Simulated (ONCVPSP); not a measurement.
## Pseudopotential generation for Ta: ONCV, LDA (Perdew-Zunger), fully relativistic.

- Element: tantalum
- Generator: ONCVPSP 4.0.1
- Type: optimised norm-conserving Vanderbilt (ONCV)
- Functional: LDA (Perdew-Zunger)
- Relativity: fully relativistic
- Frozen core: [Xe] 4f14
- Valence charge: 5
- Reference configuration: 5d3 6s2
- Partial waves: 6s: rc 2.85 bohr, ncon 4, nbas 7, qcut 1.8 1/bohr, 2 projectors, debl 3 Ha; p scattering state at 0.11 Ha: rc 2.15 bohr, ncon 4, nbas 7, qcut 3.5 1/bohr, 1 projector; 5d: rc 2.10 bohr, ncon 4, nbas 8, qcut 4.8 1/bohr, 2 projectors, debl 3.6 Ha
- Local potential: polynomial inside 1.55 bohr (lpopt 5, dvloc0 4 Ha)
- Core correction: Teter function, fcfact 3.25, rcfact 1.55

Open shells are filled in proportion to 2j + 1.

(1) Is a potential produced?

## Answers

(1) No. ONCVPSP 4.0.1 stopped with "optimize: ERROR ps0norm > uunorm, code will stop": the continuity conditions at rc already need more norm inside rc than the all-electron wave has, so norm conservation cannot be met. It happened in the p channel.

Timing: the ONCVPSP run behind this lasted 0.79 s of wall time on one thread (processor not recorded).
